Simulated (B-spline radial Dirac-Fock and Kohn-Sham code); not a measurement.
**How the levels of thorium move as electrons are removed**

The computed values come from a radial B-spline solver: relaxed Dirac-Fock hole states (ΔSCF) with Breit and QED corrections and a finite nucleus. Each ion is free and in its tabulated ground configuration. Correlation energy is missing from these numbers.

Reference: Th²⁹⁺, [Kr] 4d10 4f14 5s1, with L1 21313.3 eV, L2 20532.2 eV, M1 6000.4 eV, M2 5648.9 eV, M3 4861.5 eV, Kα1 (K-L3) 93361.1 eV, Kβ1 (K-M3) 105635.7 eV, Lα1 (L3-M5) 12989.7 eV. Shifts from it, in eV (a dash: the subshell is empty, belongs to an open shell averaged over j, or its hole state is left out as unreliable):

```
  ion   configuration      L1      L2      M1      M2      M3    Kα1    Kβ1    Lα1
Th³⁰⁺  [Kr] 4d10 4f14   +48.0   +48.5   +45.6   +45.9   +45.6  +3.14  +5.56  +2.05
Th³¹⁺  [Kr] 4d10 4f13       ?       ?       ?       ?       ?      ?      ?      ?
Th³²⁺  [Kr] 4d10 4f12  +189.5  +189.3  +188.1  +188.4  +187.2  +0.23  +2.53  +1.63
Th³³⁺  [Kr] 4d10 4f11  +262.5  +262.0  +261.5  +261.8  +260.1  -1.31  +1.11  +1.55
Th³⁴⁺  [Kr] 4d10 4f10  +337.0  +336.2  +336.3  +336.6  +334.4  -2.89  -0.25  +1.56
Th³⁵⁺   [Kr] 4d10 4f9  +413.1  +411.8  +412.5  +412.8  +410.1  -4.53  -1.52  +1.67
```

Question: Give the missing shifts for Th³¹⁺.

Answer: L1 +117.9, L2 +118.1, M1 +116.2, M2 +116.4, M3 +115.7, Kα1 +1.71, Kβ1 +4.02, Lα1 +1.80 (eV).

Over this range L1 (2s) moves by +413.1 eV and Kα1 by -4.5 eV: a line is a difference of two levels that shift in the same direction.
